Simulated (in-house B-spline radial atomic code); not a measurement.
The fermium ion Fm⁺: [Ne] 3s2 (3p1/2)2 (3p3/2)3 3d10 4s2 4p6 4d10 4f14 5s2 5p6 5d10 5f12 6s2 6p6 7s2 (with a hole in an inner shell)

Level of theory: Dirac-Hartree-Fock, average of the jj configuration, Fermi nucleus of rms radius 5.88517 fm; calculated with a B-spline radial code for spherical atoms.

Screening seen three ways: the hydrogenic charge with the same mean radius, Z_r = [3n² - l(l+1)]/(2<r>), the one with the same energy, Z_e = n√(-2ε), and Slater's rules. Values are occupation-weighted means over j. An effective charge above Z reflects the relativistic contraction of the inner shells.

| shell | electrons | ε (eV) | <r> (bohr) | Z_r | Z_e | Slater |
| --- | --- | --- | --- | --- | --- | --- |
| 1s | 2 | -143190 | 0.012 | 124.96 | 102.59 | 99.70 |
| 2s | 2 | -27934 | 0.04944 | 121.36 | 90.62 | 95.85 |
| 2p | 6 | -23098 | 0.04712 | 106.10 | 82.41 | 95.85 |
| 3s | 2 | -7372.3 | 0.129 | 104.63 | 69.83 | 89.10 |
| 3p | 5 | -6121.4 | 0.133 | 94.02 | 63.63 | 89.10 |
| 3d | 10 | -4746.1 | 0.1243 | 84.50 | 56.03 | 79.85 |
| 4s | 2 | -2042.5 | 0.2775 | 86.50 | 49.01 | 73.10 |
| 4p | 6 | -1584.9 | 0.2988 | 76.98 | 43.17 | 73.10 |
| 4d | 10 | -1102.3 | 0.3109 | 67.54 | 36.00 | 61.85 |
| 4f | 14 | -652.17 | 0.2995 | 60.09 | 27.69 | 50.45 |
| 5s | 2 | -498.06 | 0.5661 | 66.25 | 30.25 | 43.35 |
| 5p | 6 | -346.22 | 0.6342 | 57.55 | 25.22 | 43.35 |
| 5d | 10 | -176.98 | 0.7363 | 46.86 | 18.03 | 29.85 |
| 6s | 2 | -85.045 | 1.249 | 43.23 | 15.00 | 13.05 |
| 6p | 6 | -45.142 | 1.548 | 34.23 | 10.93 | 13.05 |
| 5f | 12 | -27.988 | 1.02 | 30.89 | 7.17 | 19.15 |
| 7s | 2 | -12.811 | 3.446 | 21.33 | 6.79 | 3.85 |

The least bound orbital is 7s1/2 at -12.81 eV, and it is also the most diffuse (<r> = 3.446 bohr). The part-filled 3p shell lies below the filled 7s shell in orbital energy.

For the 1s electron the small component carries 15.5 % of the norm, the zero-frequency Breit interaction raises the level by 685 eV, self-energy by 496.5 eV, and vacuum polarisation lowers it by 141.2 eV.

The run behind this took 2.4 s (wall time) on one thread (processor not recorded).
